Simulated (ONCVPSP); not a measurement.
What one change does to a pseudopotential (Cf (Z = 98), ONCV)

| Property | Result |
| --- | --- |
| Element | californium |
| Generator | ONCVPSP 4.0.1 |
| Type | optimised norm-conserving Vanderbilt (ONCV) |
| Functional | PBEsol |
| Relativity | fully relativistic |
| Frozen core | [Xe] 4f14 5d10 |
| Valence charge | 20 |
| Reference configuration | 5f10 6s2 6p6 (charge +2) |
| Partial waves | 6s: rc 1.40 bohr, ncon 4, nbas 8, qcut 4.1 1/bohr, 2 projectors, debl 2 Ha; 6p: rc 2.10 bohr, ncon 3, nbas 7, qcut 7.8 1/bohr, 1 projector; d scattering state at 0.05 Ha: rc 1.75 bohr, ncon 3, nbas 8, qcut 5.8 1/bohr, 2 projectors, debl 1.4 Ha; 5f: rc 1.45 bohr, ncon 4, nbas 9, qcut 9.5 1/bohr, 1 projector |
| Local potential | polynomial inside 1.05 bohr (lpopt 5, dvloc0 2 Ha) |
| Core correction | Teter function, fcfact 3, rcfact 1 |

Open shells are filled in proportion to 2j + 1.

In the s channel the program set the typed energies aside and used -2.586, 0.250 Ha.

All-electron outer shells of the reference configuration (PBEsol, scalar-relativistic, ld1.x):

```csv
shell,level (eV),outermost node (bohr),outermost maximum (bohr)
6p,-38.51,0.79,1.44
5f,-18.35,0.38,0.87
```

Change: d: debl 1.55.

Cutoffs: the cutoffs (Ha) at which the residual kinetic energy of the hardest occupied pseudo-wave falls to 1 and 0.1 mHa per electron; they do not see the model core or the augmentation charge, which bear on the density cutoff. Errors are all-electron minus pseudo energies relative to the spin-unpolarised reference configuration.

Task: What does the change do?

Result: The potential gets neither clearly harder nor softer (85 Ha and 150 Ha → 85 Ha and 150 Ha); both files keep a bound ghost (p, s); the errors of the 3 common tests hardly move.

```csv
quantity,base,changed
"cutoff, loose",85 Ha,85 Ha
"cutoff, tight",150 Ha,150 Ha
bound ghosts,"s, p3/2, p1/2","s, p3/2, p1/2"
GHOST(+) flags under 300 eV,"d5/2 at 79.4 eV, d3/2 at 92.7 eV","d5/2 at 81.8 eV, d3/2 at 94.9 eV"
tests with a reliable result,3 of 4,3 of 4
"error for 5f10 6s2 6p6 7s2, meV [ΔE -18.90 eV]",+0.6,+0.6
"error for 5f10 6s2 6p6 7s1, meV [ΔE -12.26 eV]",+0.5,+0.5
"error for 5f10 6s2 6p5 7s2, meV [ΔE 11.67 eV]",-7.3,-7.3
s: phases at 1.42 bohr within 0.05 rad from the reference energy up to (Ha; the scan ends near 5),to the end of the scan,to the end of the scan
p3/2: phases at 2.14 bohr within 0.05 rad from the reference energy up to (Ha; the scan ends near 5),1.1,1.1
p1/2: phases at 2.14 bohr within 0.05 rad from the reference energy up to (Ha; the scan ends near 5),to the end of the scan,to the end of the scan
d5/2: phases at 1.78 bohr within 0.05 rad from the reference energy up to (Ha; the scan ends near 5),2.9,3.0
d3/2: phases at 1.78 bohr within 0.05 rad from the reference energy up to (Ha; the scan ends near 5),3.1,3.2
f7/2: phases at 1.47 bohr within 0.05 rad from the reference energy up to (Ha; the scan ends near 5),2.3,2.3
f5/2: phases at 1.47 bohr within 0.05 rad from the reference energy up to (Ha; the scan ends near 5),2.1,2.1
"rms error of d²Exc/dni dnj with the model core, mHa",7.23,7.23
```

 A true bound ghost makes a file unfit for plane-wave use even where its test errors are small: the radial tests pick states by their node count and pass the ghost by.

Cost: of two timed runs behind this, the shorter took 7.4 s of wall time and the longer 7.7 s, on one thread (processor not recorded).
